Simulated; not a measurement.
C4H11NSi, SMILES C/C=C/[Si@@H](N)C.

Geometry optimised at B3LYP-D3(BJ)/def2-SVP. The structure was generated by enumeration; whether it is a known compound was not checked. One conformer was computed; it need not be the lowest.

Two levels are set side by side: PBE/def2-SVPD and CAM-B3LYP/def2-SVPD. Energy differences of separate SCF runs at the same geometry; the states with an electron removed or added have multiplicity 2 and 2. Differences are taken from unrounded values.

```csv
quantity,CAM-B3LYP,PBE,PBE minus CAM-B3LYP
vertical ionisation energy (eV),9.27,8.64,-0.63
vertical singlet–triplet gap (eV),4.20,4.23,0.03
```
